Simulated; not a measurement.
Cost and result up the ladder for `c1c[se]c(-c2ccc(-c3ccc(-c4ccc(-c5ccc[se]5)[se]4)[se]3)[se]2)c1` (37 atoms). The state is a singlet with charge 0. Geometry: PBE-D4/def2-SVP.

Cartesian coordinates in Å:
```
C -8.717 1.816 -1.929
C -8.439 1.727 -3.278
Se -6.636 1.334 -3.578
C -6.394 1.325 -1.697
C -5.115 1.065 -1.082
C -4.816 1.025 0.280
C -3.469 0.746 0.611
C -2.599 0.544 -0.461
C -1.197 0.247 -0.445
C -0.326 0.042 -1.516
C 1.019 -0.237 -1.180
C 1.317 -0.275 0.183
C 2.571 -0.529 0.830
C 2.862 -0.566 2.194
C 4.206 -0.845 2.536
C 5.081 -1.051 1.471
C 6.489 -1.350 1.499
C 7.365 -1.553 0.437
C 8.717 -1.835 0.792
C 8.967 -1.867 2.148
Se 7.423 -1.523 3.144
Se 4.145 -0.884 -0.172
Se -0.252 0.077 1.194
Se -3.552 0.718 -2.094
C -7.606 1.598 -1.065
H -9.727 2.040 -1.553
H -9.129 1.855 -4.120
H -5.584 1.200 1.046
H -3.120 0.690 1.654
H -0.672 0.096 -2.559
H 1.791 -0.415 -1.944
H 2.087 -0.386 2.955
H 4.548 -0.898 3.581
H 7.028 -1.498 -0.610
H 9.503 -2.014 0.045
H 9.922 -2.061 2.653
H -7.692 1.641 0.030
```

The program on 2 threads of AMD EPYC 7R13 on a shared host and a share (18 GiB) of an NVIDIA H100 80GB HBM3. Times are rough, and most runs start from the orbitals of an earlier one. r2SCAN0-D4/def2-TZVP serves as the yardstick here, not as an exact answer. Differences are given only for rows in sets of like size (and for xTB, whose basis is part of the method), since another set adds its own error. Binding counts from free atoms at the same level (C triplet, Se triplet, H doublet; other spins of the atoms weren't run), without zero-point energy or a counterpoise term.

Correlated methods freeze 65 core orbitals; core or outer-core shells of Se are correlated, in sets that lack core-valence functions. The rows differ in basis, and correlated rows in double-zeta sets carry the largest basis error. Single mean-field runs in def2-SVP, def2-TZVP are fitted with def2-universal-jkfit.

Run but left out: HF/STO-3G, HF/def2-TZVP (restricted singlet, unstable in another Hartree–Fock run and untested here).

Correlated methods converge slowly with the basis, most of all in double-zeta sets.

```csv
level,functions,wall time,binding energy per atom (eV),difference from r2SCAN0-D4/def2-TZVP (eV),remarks
PBE-D4/def2-SVP,500,3.7 s,5.32,–,–
PBE0-D4/def2-SVP,500,4.2 s,5.17,–,–
PBE0-D4/def2-TZVP,932,6 s,5.09,0.17,–
r2SCAN-D4/def2-TZVP,932,6.5 s,5.04,0.12,–
BLYP-D4/def2-TZVP (with forces),932,7 s,5.01,0.09,–
PBE-D4/def2-TZVP (with forces),932,8 s,5.24,0.31,–
r2SCAN0-D4/def2-TZVP,932,8.5 s,4.93,0.00,–
MP2/def2-SVP,500,14 s,4.93,–,restricted SCF unstable
```
